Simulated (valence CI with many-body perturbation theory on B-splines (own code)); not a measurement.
## Bh LXXV in brief

Calculated by relativistic CI+MBPT: five valence electrons over a frozen Dirac-Fock core [Ar] 3d10, radial functions for each j: 9 s, 9 p, 8 d, 6 f, 3 g, 1 h, with the one-electron correlation potential Σ1, the two-electron term Σ2, the three-electron term Σ3, Breit, model QED; selected CI, second order for the rest (own B-spline code, finite nucleus).

No measured spectrum was set against this ion. As an estimate, large intervals hold to a few tenths of a per cent, small ones and those within an open d or f shell to about a per cent. Among the levels kept, up to 560 cm⁻¹ of a level comes from second order outside the variational space, and about a tenth of that is noise between levels of different J, which matters for small intervals.

Levels are named by their leading jj configuration (3d3/2^4 stands for four electrons in 3d with j = 3/2), which in mixed levels can hold well under half, so a name can repeat and another be missing.

Rates and lifetimes use the calculated energies. Strong lines usually hold to 10 to 20 %, long lifetimes can be off by a factor of two.

Q: What is the ground level?

A: (4s^2 4p1/2^2 4p3/2) J=3/2, composition 49 % 4s²4p³ ²P° + 28 % 4s²4p³ ²D° + 23 % 4s²4p³ ⁴S°, g = 1.328.

Q: What are the static dipole polarisabilities of the lowest levels?

A: (4s^2 4p1/2^2 4p3/2) J=3/2 0.00404 (tensor 0.00014) bohr³, of which the core gives 0.000336.

Q: How well does LS coupling describe the low levels?

A: Among the lowest 20 levels the leading LS term, summed over configurations, holds 54 % on average. For single configurations the figures are 52 % in LS and 95 % in jj coupling. Terms mix most in the J = 5/2 level at 427.2 eV, where the leading one holds 36 %.

Q: What is the ionisation energy?

A: 5828.5 eV; NIST lists 5830 ± 90 eV (theoretical).

Q: Among levels below 1473.0 eV, which E1 lines absorb most strongly from the ground level?

A: to (4s^2 4p1/2 4p3/2 4d3/2) J=5/2 at 1.210 nm, f = 0.924; to (4s^2 4p1/2 4p3/2 4d3/2) J=3/2 at 1.205 nm, f = 0.910; to (4s 4p1/2^2 4p3/2^2) J=3/2 at 1.320 nm, f = 0.381.

Time and hardware: the run behind this took 5.8 min of wall time on one thread of AMD EPYC 7R43 (Zen 3). The host was shared, so the time is rough.
